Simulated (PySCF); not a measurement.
**29Si chemical shifts**

No relativistic terms, one computed conformer, averaged over atoms made equivalent by symmetry, fast rotation or ring inversion, no solvent model. GFN2-xTB geometry; PBE0/pcSseg-1 with gauge-including orbitals; PySCF 2.14.0 with density-fitted response routines.

Shieldings were converted by a linear fit to measured shifts: 29Si (scatter 8.9 ppm rms, 25.8 ppm with the 6 outliers that the fit left out vs TMS, solution or neat liquid). A few per cent of atoms miss by over 2 rms, more outside the fitted compound classes.

Question: Give the 29Si shifts of `CN1[SiH2][SiH2]O[Si@@H]1N`, `CC(C)O[SiH2][SiH]([SiH3])[SiH3]`, `CCO[Si@H](O)[SiH2][SiH2]Cl`, `C[Si@@H]1N[Si@H](O)N[SiH2]1`, `CCCC[Si@H](S)OC`.

Answer: 
```tsv
compound	environment	δ (ppm)
[CH3:1][N:2]1[SiH2:3][SiH2:4][O:5][Si@@H:6]1[NH2:7]	Si4: silicon bonded to O, Si, 2 H, in a 5-membered ring	-25.3
[CH3:1][N:2]1[SiH2:3][SiH2:4][O:5][Si@@H:6]1[NH2:7]	Si6: silicon bonded to 2 N, O, H, in a 5-membered ring	-29.2
[CH3:1][N:2]1[SiH2:3][SiH2:4][O:5][Si@@H:6]1[NH2:7]	Si3: silicon bonded to N, Si, 2 H, in a 5-membered ring	-50.0
[CH3:1][CH:2]([CH3:3])[O:4][SiH2:5][SiH:6]([SiH3:7])[SiH3:8]	Si5: silicon bonded to O, Si, 2 H	-27.0
[CH3:1][CH:2]([CH3:3])[O:4][SiH2:5][SiH:6]([SiH3:7])[SiH3:8]	Si7/8: silicon bonded to Si, 3 H (×2)	-98.1
[CH3:1][CH:2]([CH3:3])[O:4][SiH2:5][SiH:6]([SiH3:7])[SiH3:8]	Si6: silicon bonded to 3 Si, H	-126.0
[CH3:1][CH2:2][O:3][Si@H:4]([OH:5])[SiH2:6][SiH2:7][Cl:8]	Si4: silicon bonded to 2 O, Si, H	-24.1
[CH3:1][CH2:2][O:3][Si@H:4]([OH:5])[SiH2:6][SiH2:7][Cl:8]	Si7: silicon bonded to Cl, Si, 2 H	-24.9
[CH3:1][CH2:2][O:3][Si@H:4]([OH:5])[SiH2:6][SiH2:7][Cl:8]	Si6: silicon bonded to 2 Si, 2 H	-117.3
[CH3:1][Si@@H:2]1[NH:3][Si@H:4]([OH:5])[NH:6][SiH2:7]1	Si2: silicon bonded to C, N, Si, H, in a 5-membered ring	-32.6
[CH3:1][Si@@H:2]1[NH:3][Si@H:4]([OH:5])[NH:6][SiH2:7]1	Si4: silicon bonded to 2 N, O, H, in a 5-membered ring	-35.6
[CH3:1][Si@@H:2]1[NH:3][Si@H:4]([OH:5])[NH:6][SiH2:7]1	Si7: silicon bonded to N, Si, 2 H, in a 5-membered ring	-54.9
CCCC[Si@H](S)OC	silicon bonded to C, O, S, H	-5.5
```

Cost: 5 timed runs behind this (PBE0/pcSseg-1 NMR shielding; inputs of 17 to 24 atoms) took 29 to 90 s of wall time each (median 75 s), on one thread of Arm Neoverse N1 or Intel Xeon 6975P-C (where recorded). Some hosts were shared, so the times are rough.
